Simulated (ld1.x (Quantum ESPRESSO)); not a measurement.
Reading a pseudo-wave (neptunium (Np))

Columns: radius, all-electron u(r) and pseudo u(r) of the 6d shell (level -2.22 eV) of neptunium in the configuration [Rn] 5f4 6d1 7s2 7p0; revPBE, scalar-relativistic, TM scheme, ld1.x (Quantum ESPRESSO) 7.5.

```tsv
r (bohr)	all-electron	pseudo
0.208	-0.1224	-0.0023
0.415	0.0137	-0.0175
0.622	0.2526	-0.0548
0.830	0.2007	-0.1178
1.038	0.0092	-0.2024
1.245	-0.1919	-0.2981
1.453	-0.3549	-0.3930
1.660	-0.4690	-0.4746
1.868	-0.5407	-0.5359
2.075	-0.5790	-0.5737
2.282	-0.5933	-0.5903
2.490	-0.5913	-0.5901
2.698	-0.5786	-0.5783
2.905	-0.5593	-0.5593
3.113	-0.5360	-0.5360
3.320	-0.5106	-0.5106
3.528	-0.4839	-0.4839
3.735	-0.4569	-0.4569
3.943	-0.4297	-0.4297
4.150	-0.4029	-0.4029
4.358	-0.3765	-0.3765
4.565	-0.3510	-0.3510
4.773	-0.3262	-0.3262
4.980	-0.3027	-0.3027
5.188	-0.2803	-0.2803
5.395	-0.2593	-0.2593
```

**Question.** How many radial nodes do the two functions have?

**Answer.** The all-electron 6d function has n − l − 1 = 3 (the table is too coarse to show those close to the nucleus); the pseudo-wave has 0, since the states of the same l below it are removed with the core.

**Question.** At about which radius was the pseudo-wave matched?

**Answer.** 3.40 bohr. The columns agree to 0.0005 from 2.70 bohr on; several derivatives are matched, so the curves merge somewhat inside the radius.

**Question.** Is the pseudo-wave norm-conserving?

**Answer.** Yes: the TM scheme keeps the norm inside the radius equal to the all-electron one, which fixes the energy derivative of the logarithmic derivative at the level.

Run time: the calculation behind this took 2.5 s of wall time on one thread (processor not recorded).
